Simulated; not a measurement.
Isolated molecules relaxed with PBE0-D4/def2-TZVP; ΔE leaves out vibrations. CCSD(T)/CBS adds triple-zeta CCSD(T) − MP2 to the extrapolated MP2 energy (def2 sets, frozen cores). This one scheme is used for every species, atoms too. Functionals use def2-TZVPP. No spin–orbit coupling; open shells (•) take unrestricted orbitals. One conformer a species, not always the lowest.

`C[Si](O)(F)F` → `[CH2][Si](O)(F)F`• + H•  (homolysis of the C–H bond)

| level | ΔE (kJ/mol) |
| --- | --- |
| B97M-V | 454.5 |
| PBE | 447.9 |

(1) What does CCSD(T)/CBS give? (Estimate.)

(2) What do rigid-rotor, harmonic-oscillator terms from PBE0-D4/def2-TZVP frequencies (298.15 K, 1 bar) make of the CCSD(T)/CBS value? (An estimate is asked.)

Largest T1 diagnostic among the species: 0.012.

## Answers

(1) Computed: +461.1 kJ/mol. The listed levels differ from it by -6.6, -13.2 kJ/mol.

(2) Computed: ΔZPE = -35.7 kJ/mol, ΔH = +432.0 kJ/mol, ΔS = 128 J/(mol·K), ΔG = +394.0 kJ/mol. Open shells count their whole term as degenerate. Modes under 50 cm⁻¹ make the entropy rough.

Leaving LDA and LC-ωPBE aside and taking each functional with its dispersion term where it has one, the values, not all of them listed here, spread over 20.4 kJ/mol, from r2SCAN0-D4 to ωB97M-V. LDA lies +55.2 kJ/mol from PBE without D4, its usual overbinding. At CCSD(T), def2-SVP lies −16.9 kJ/mol from the extrapolated value and def2-TZVPP −7.1 kJ/mol: correlation converges slowly with the basis, and small sets miss more of it in the bonded molecule than in its fragments. In def2-TZVPP, CCSD(T) changes the Hartree–Fock value by +111.0 kJ/mol (the triples alone add +4.6 kJ/mol) and MP2 changes it by +110.2 kJ/mol; breaking electron pairs costs correlation energy, which Hartree–Fock lacks.

CCSD(T)/CBS has its own doubt, a few kJ/mol and more with outer-core shells, so smaller differences from it don't rank the levels.

Wall times of runs on species here (8 to 9 atoms): LC-wPBE/def2-TZVPP single point, 2.4 s; r2SCAN0-D4/def2-TZVPP single point (2 runs), 3 to 6 s each; CCSD(T)/def2-SVP single point (2 runs), 2.9 to 9 s each; wB97M-V/def2-TZVPP single point (2 runs), 6.5 to 10 s each; PBE0-D4/def2-TZVP vibrational analysis (2 runs), 72 to 86 s each; CCSD(T)/def2-TZVPP single point (2 runs), 73 s to 5 min each. They ran on 4 threads of AMD EPYC 7B13 or Arm Neoverse V2. The hosts were shared, so the times are rough. The program was a development build.
